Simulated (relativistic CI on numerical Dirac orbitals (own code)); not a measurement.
# Line list: Electric-dipole lines, Sg80+

Computed by Dirac-Coulomb-Breit CI, separate exchange-only KLI orbitals for each configuration, a model potential for QED, unscaled Slater integrals (own radial code, finite nucleus).

Configuration list (outside the closed core [Ne]): 3s2.3p6.3d8, 3s2.3p5.3d9, 3s2.3p4.3d10, 3s.3p6.3d9, 3p6.3d10, 3s.3p5.3d10, 3s2.3p6.3d7.4s, 3s2.3p6.3d7.4p, 3s2.3p4.3d9.4s, 3s2.3p6.3d7.4d, 3s2.3p5.3d8.4s, 3s2.3p6.3d7.4f, 3s2.3p4.3d9.4p, 3s2.3p6.3d6.4s2, 3s2.3p5.3d8.4p, 3s2.3p4.3d9.4d. Levels of other configurations are missing.

```tsv
λ vac (Å)	Lower	Upper	A (s⁻¹)	log gf	S velocity/length
2.6047	3s2.3p6.3d8 3F_4 [1]	3s2.3p5.3d8.4s 3D°_3 [131]	6.86e+13	-0.31	0.94
2.6302	3s2.3p6.3d8 3F_4 [1]	3s2.3p5.3d8.4s 3F°_4 [121]	4.74e+13	-0.35	0.95
2.6486	3s2.3p6.3d8 3F_4 [1]	3s2.3p5.3d8.4s 3G°_5 [102]	1.35e+14	0.19	0.95
2.6503	3s2.3p6.3d8 3F_4 [1]	3s2.3p6.3d7.4p 3D°_3 [100]	9.24e+13	-0.17	0.98
2.6547	3s2.3p6.3d8 3F_3 [4]	3s2.3p6.3d7.4p 3G°_4 [171]	7.56e+13	-0.14	0.97
2.6587	3s2.3p6.3d8 1G_4 [6]	3s2.3p6.3d7.4p 1H°_5 [186]	7.15e+13	-0.08	0.97
2.6588	3s2.3p6.3d8 3F_4 [1]	3s2.3p6.3d7.4p 3F°_4 [95]	1.17e+14	0.05	0.98
2.8737	3s2.3p6.3d8 3F_4 [1]	3s2.3p6.3d7.4p 3G°_5 [69]	6.45e+13	-0.06	0.98
2.8820	3s2.3p6.3d8 1G_4 [6]	3s2.3p6.3d7.4p 1G°_4 [110]	7.66e+13	-0.07	0.98
2.8825	3s2.3p6.3d8 3F_4 [1]	3s2.3p6.3d7.4p 5D°_4 [63]	5.15e+13	-0.24	0.99
4.6702	3s2.3p6.3d8 3F_2 [8]	3s2.3p5.3d9 3D°_1 [23]	1.11e+14	0.04	0.91
4.6874	3s2.3p6.3d8 3F_3 [4]	3s2.3p5.3d9 3F°_3 [21]	3.51e+13	-0.09	0.91
4.6972	3s2.3p5.3d9 3F°_3 [16]	3s2.3p4.3d10 1D_2 [41]	1.34e+14	0.34	0.97
4.7032	3s2.3p6.3d8 3F_3 [4]	3s2.3p5.3d9 3P°_2 [20]	4.15e+13	-0.16	0.90
4.7257	3s2.3p6.3d8 1G_4 [6]	3s2.3p5.3d9 3F°_3 [21]	8.88e+13	0.32	0.90
4.7315	3s2.3p6.3d8 3P_2 [5]	3s2.3p5.3d9 3P°_2 [20]	4.91e+13	-0.08	0.91
4.7722	3s2.3p6.3d8 3F_2 [8]	3s2.3p5.3d9 3F°_2 [22]	6.21e+13	0.03	0.92
5.0102	3s2.3p4.3d10 3P_2 [18]	3s.3p5.3d10 1P°_1 [79]	1.21e+14	0.13	0.99
5.0165	3s2.3p5.3d9 1D°_2 [11]	3s.3p6.3d9 1D_2 [25]	5.54e+13	0.02	1.01
5.0249	3s2.3p5.3d9 3F°_4 [10]	3s.3p6.3d9 3D_3 [24]	9.58e+13	0.40	0.97
5.0747	3s2.3p5.3d9 3F°_3 [16]	3s.3p6.3d9 3D_2 [33]	6.97e+13	0.13	0.96
5.1119	3s2.3p5.3d9 3D°_3 [12]	3s.3p6.3d9 3D_3 [24]	3.95e+13	0.04	1.00
5.1305	3s2.3p4.3d10 3P_2 [18]	3s.3p5.3d10 3P°_2 [78]	7.14e+13	0.15	1.00
12.044	3s2.3p6.3d7.4p 3F°_4 [34]	3s2.3p5.3d8.4p 3D_3 [159]	2.65e+13	0.60	0.92
12.187	3s2.3p6.3d7.4s 3F_4 [27]	3s2.3p5.3d8.4s 3D°_3 [131]	1.25e+13	0.29	0.91
12.219	3s2.3p6.3d7.4s 5F_5 [26]	3s2.3p5.3d8.4s 3F°_4 [126]	1.27e+13	0.41	0.89
12.345	3s2.3p6.3d8 3F_4 [1]	3s2.3p5.3d9 3D°_3 [12]	9.66e+12	0.19	0.78
12.444	3s2.3p6.3d7.4p 3G°_5 [35]	3s2.3p6.3d7.4d 3G_5 [152]	1.58e+13	0.60	0.98
12.471	3s2.3p6.3d7.4p 3D°_2 [37]	3s2.3p6.3d7.4d 3F_3 [156]	1.69e+13	0.44	1.02
12.494	3s2.3p6.3d7.4p 3F°_3 [39]	3s2.3p6.3d7.4d 3G_4 [160]	1.57e+13	0.52	1.05
12.576	3s2.3p6.3d8 3F_3 [4]	3s2.3p5.3d9 3D°_2 [14]	5.39e+12	-0.19	0.78
12.585	3s2.3p6.3d7.4p 3F°_4 [34]	3s2.3p5.3d8.4p 3F_4 [147]	1.07e+13	0.36	0.97
12.586	3s2.3p6.3d7.4p 3G°_5 [35]	3s2.3p6.3d7.4d 3H_6 [148]	1.69e+13	0.72	1.03
12.668	3s2.3p6.3d8 1G_4 [6]	3s2.3p5.3d9 3F°_3 [16]	5.93e+12	0.00	0.77
12.738	3s2.3p5.3d9 3D°_3 [12]	3s2.3p4.3d10 3P_2 [18]	1.04e+13	0.10	0.94
12.751	3s2.3p6.3d7.4s 5F_5 [26]	3s2.3p5.3d8.4s 5F°_5 [120]	1.09e+13	0.47	1.00
12.767	3s2.3p6.3d7.4s 3F_4 [27]	3s2.3p5.3d8.4s 3F°_4 [121]	9.05e+12	0.30	1.01
12.867	3s2.3p6.3d8 1D_2 [2]	3s2.3p5.3d9 1D°_2 [11]	5.22e+12	-0.19	0.82
12.884	3s2.3p6.3d8 3F_4 [1]	3s2.3p5.3d9 3F°_4 [10]	2.27e+12	-0.29	0.79
13.231	3s2.3p6.3d7.4s 5F_5 [26]	3s2.3p5.3d8.4s 5G°_6 [98]	5.51e+12	0.27	1.07
13.312	3s2.3p6.3d7.4s 3D_3 [30]	3s2.3p5.3d8.4s 3F°_4 [118]	9.46e+12	0.35	1.05
13.411	3s2.3p6.3d7.4s 5F_4 [42]	3s2.3p6.3d7.4p 5G°_5 [168]	1.28e+13	0.58	1.04
13.423	3s2.3p6.3d7.4s 5F_5 [44]	3s2.3p6.3d7.4p 5G°_6 [173]	1.34e+13	0.67	1.06
13.453	3s2.3p6.3d7.4s 5F_5 [26]	3s2.3p6.3d7.4p 5G°_6 [93]	9.26e+12	0.51	1.04
13.454	3s2.3p6.3d7.4s 3H_6 [48]	3s2.3p6.3d7.4p 3I°_7 [181]	1.42e+13	0.76	1.07
```

Terms are leading LS components. Brackets give the number of a level in order of energy, since labels repeat. The list gives strong lines, with weight on those to low levels, among the lowest 200 of 1385 levels, so that lines to higher ones, which can be the strongest, are missing. Levels whose partners in the same complex of configurations lie outside the list can be far off, and so can their lines. Rates are taken at the computed energies, electric ones in the length gauge. A velocity-to-length ratio far from 1 marks an uncertain rate.

At this charge energies of transitions that change n are usually good to better than 1 %, and those within a shell (Δn = 0) to a few per cent.

LS names give the leading component of a level, which can be under half, so a name can repeat, a term be missing and a line seem to break the LS rules.

Cost: the run behind this took 0.82 s of wall time on one thread (processor not recorded).
